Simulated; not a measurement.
Input:

Input:
```yaml
crystal:
  periodic: [false, false, false]
  atoms:
    - {symbol: Sb, position_ang: [0.07980027, 0.06386829, 0.02720555]}
    - {symbol: F, position_ang: [-1.36203063, -1.09010362, -0.46434421]}
    - {symbol: F, position_ang: [-0.74203676, 1.85000802, 0.17766240]}
    - {symbol: F, position_ang: [1.65186583, -1.12182472, 0.13251701]}
basis:
  gaussian:
    orbitals: def2-TZVPD
hamiltonian:
  xc: {name: B97M-V}
magnetization: {spin_polarized: true, initial_magnetization: 2}
output: {forces: true}
```

Predict the final energy.

-539.79130 Eh (B97M-V/def2-TZVPD). The basis has 176 functions.
